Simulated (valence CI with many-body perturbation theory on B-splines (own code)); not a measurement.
Lr XC: E2, M1 decay

Calculated by valence CI with perturbative core correlation (CI+MBPT): four valence electrons over a frozen Dirac-Fock core [Ne], a basis of 11 s, 11 p, 10 d, 8 f, 5 g, 2 h functions for each j, with the one-electron correlation potential Σ1, the two-electron term Σ2, the three-electron term Σ3, Breit, model QED; selected CI, second order for the rest, scaled by the run's own slope (own B-spline code, finite nucleus).

No measured spectrum was set against this ion. As an estimate, large intervals hold to a few tenths of a per cent, small ones and those within an open d or f shell to about a per cent. Among the levels kept, up to 660 cm⁻¹ of a level comes from second order outside the variational space, and about a tenth of that is noise between levels of different J, which matters for small intervals.

Lines 1 to 35 of 35 in falling wavelength, among levels below 6923.2 eV, chosen from the decays that carry over 1 % of a level's rate. Wavelengths and rates use the calculated energies. Electric multipoles are in the length gauge, E1 and E2 with the static RPA response of the core. Weak lines are less certain than strong ones. Lines between different terms over intervals too small for the method are left out, as are lines whose strength nearly cancels.

Levels are named by their leading jj configuration (3d3/2^4 stands for four electrons in 3d with j = 3/2), which in mixed levels can hold well under half, so a name can repeat and another be missing. Letters in brackets count levels of one name in rising energy.

```tsv
λ vac (nm)	Upper	Lower	Type	A (s⁻¹)	Branch %
0.6870	(3s 3p1/2 3p3/2 3d5/2) J=4 [a]	(3s 3p1/2^2 3d5/2) J=3	M1	2.90e+10	9.4
0.6776	(3s 3p1/2 3p3/2 3d3/2) J=0	(3s 3p1/2^2 3d3/2) J=1	M1	2.98e+10	6.9
0.6765	(3s 3p1/2 3p3/2 3d3/2) J=1 [a]	(3s 3p1/2^2 3d3/2) J=1	M1	2.81e+10	1.8
0.6742	(3s 3p1/2 3p3/2 3d5/2) J=5	(3s 3p1/2^2 3d5/2) J=3	E2	3.01e+09	5.7
0.6690	(3s^2 3p3/2 3d5/2) J=4	(3s^2 3p1/2 3d5/2) J=3	M1	2.77e+10	46.6
0.6690	(3s^2 3p3/2 3d5/2) J=4	(3s^2 3p1/2 3d5/2) J=3	E2	1.29e+09	2.2
0.6679	(3s 3p1/2 3p3/2 3d3/2) J=4	(3s 3p1/2^2 3d3/2) J=2	E2	3.36e+09	1.8
0.6675	(3s^2 3p3/2 3d5/2) J=4	(3s^2 3p1/2 3d5/2) J=2	E2	2.38e+09	4.0
0.6645	(3s^2 3p1/2 3p3/2) J=1	(3s^2 3p1/2^2) J=0	M1	3.63e+10	100.0
0.6615	(3s^2 3p3/2 3d5/2) J=2	(3s^2 3p1/2 3d5/2) J=2	M1	2.16e+10	1.5
0.6601	(3s^2 3p1/2 3p3/2) J=2	(3s^2 3p1/2^2) J=0	E2	3.20e+09	100.0
0.6596	(3s^2 3p3/2^2) J=2	(3s^2 3p1/2 3p3/2) J=2	M1	2.77e+10	18.4
0.6596	(3s^2 3p3/2^2) J=2	(3s^2 3p1/2 3p3/2) J=2	E2	5.64e+09	3.7
0.6552	(3s^2 3p3/2^2) J=2	(3s^2 3p1/2 3p3/2) J=1	M1	2.78e+10	18.4
0.6552	(3s^2 3p3/2^2) J=2	(3s^2 3p1/2 3p3/2) J=1	E2	2.45e+09	1.6
0.6489	(3s^2 3p3/2^2) J=0	(3s^2 3p1/2 3p3/2) J=2	E2	8.56e+09	7.1
0.6457	(3s^2 3p3/2 3d5/2) J=1	(3s^2 3p1/2 3d5/2) J=2	M1	2.83e+10	1.1
0.6447	(3s^2 3p3/2^2) J=0	(3s^2 3p1/2 3p3/2) J=1	M1	5.77e+10	47.9
0.4965	(3s 3p1/2 3p3/2 3d3/2) J=4	(3s^2 3p1/2 3p3/2) J=2	E2	8.89e+09	4.8
0.4940	(3s 3p1/2 3d3/2^2) J=3	(3s^2 3p1/2 3d3/2) J=2	E2	1.44e+10	1.2
0.4922	(3s 3p1/2^2 3d3/2) J=2	(3s^2 3p1/2^2) J=0	E2	1.13e+10	7.9
0.4906	(3p1/2^2 3d3/2^2) J=2	(3s 3p1/2^2 3d3/2) J=2	E2	2.21e+10	4.6
0.4882	(3p1/2^2 3d3/2^2) J=2	(3s 3p1/2^2 3d3/2) J=1	E2	1.02e+10	2.1
0.4828	(3p1/2^2 3d3/2^2) J=0	(3s 3p1/2^2 3d3/2) J=2	E2	3.45e+10	7.5
0.4251	(3s 3p1/2 3d5/2^2) J=4 [b]	(3s^2 3p1/2 3d5/2) J=3	E2	6.11e+10	1.6
0.4250	(3p1/2^2 3d3/2 3d5/2) J=3	(3s 3p1/2^2 3d3/2) J=2	E2	2.01e+10	1.1
0.4237	(3s 3p1/2^2 3d5/2) J=2	(3s^2 3p1/2^2) J=0	E2	4.09e+10	2.3
0.4236	(3s 3p1/2 3d5/2^2) J=2 [b]	(3s^2 3p1/2 3d5/2) J=3	E2	4.88e+10	1.0
0.4233	(3p1/2^2 3d5/2^2) J=2	(3s 3p1/2^2 3d5/2) J=2	E2	5.15e+10	1.4
0.4224	(3p1/2^2 3d5/2^2) J=4	(3s 3p1/2^2 3d5/2) J=3	E2	4.17e+10	1.3
0.4218	(3p1/2^2 3d3/2 3d5/2) J=4	(3s 3p1/2^2 3d3/2) J=2	E2	3.00e+10	1.5
0.4215	(3s 3p1/2 3d3/2 3d5/2) J=0	(3s^2 3p1/2 3d3/2) J=2	E2	4.21e+10	1.1
0.4208	(3p1/2^2 3d3/2 3d5/2) J=2	(3s 3p1/2^2 3d3/2) J=1	E2	2.21e+10	1.1
0.4194	(3p1/2^2 3d3/2 3d5/2) J=1	(3s 3p1/2^2 3d3/2) J=1	E2	3.02e+10	1.4
0.4176	(3p1/2^2 3d5/2^2) J=0	(3s 3p1/2^2 3d5/2) J=2	E2	6.86e+10	1.6
```

Timing: a run of the calculation behind this took 1.9 min of wall time on one thread of Arm Neoverse V2. The host was shared, so the time is rough.
